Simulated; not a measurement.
Pu XLII, configuration [Kr] 4d10 4f7.

Method: scalar-relativistic Kohn-Sham, PBE, spin-unpolarised, spherical densities, point nucleus; computed with a radial shooting solver on a logarithmic mesh with Libxc functionals.

Energy parts (Ry):
| part | energy |
|---|---|
| total | -57185.3856 |
| kinetic | 68340.6252 |
| electron-nucleus | -139054.0242 |
| Hartree | 14376.3429 |
| exchange-correlation | -848.3296 |

Orbitals (lengths in bohr, moments of r in powers of bohr; <r^-3> diverges for s and p1/2; r(max) is where P^2 peaks):
orbital  occ.  eigenvalue (Ry)  <r^-3>       <r^4>    r(max)  <1/r>
1s          2        -9117.682       -   1.737e-07  0.007795  128.1
2s          2        -1815.965       -  0.00002353   0.04665  30.18
2p          6        -1516.780   52160  0.00002196   0.04015  24.83
3s          2        -549.1304       -   0.0008157    0.1321  11.14
3p          6        -466.3483   12880   0.0009840    0.1354  9.645
3d         10        -397.8484    1402   0.0007546    0.1107  8.923
4s          2        -220.6935       -     0.01424    0.2888  5.050
4p          6        -192.3274    3802     0.01881    0.3075  4.469
4d         10        -165.6258   395.2     0.02101    0.3063  4.105
4f          7        -139.3035   95.37     0.01765    0.2571  3.828

The highest occupied level is 4f at -1895.3 eV. For comparison, the ionisation energy in NIST's Atomic Spectra Database is 1890 eV (theoretical). In exact Kohn-Sham theory the highest level is minus the ionisation energy; the functional's error, spin-orbit coupling or QED terms that a run lacks, the filling of open shells and the uncertainty of a tabulated value can all part the two. Summed over all electrons, <r^2> = 3.249 bohr^2, which gives a Langevin (diamagnetic) susceptibility term of -2.57 x 10^-6 cm^3/mol.

Beside tabulated values, note that spin-unpolarised runs miss the spin-polarisation part of the exchange energy of open shells, and scalar-relativistic runs lack spin-orbit coupling.

Timing: the run behind this took 0.16 s of wall time on one thread (processor not recorded).
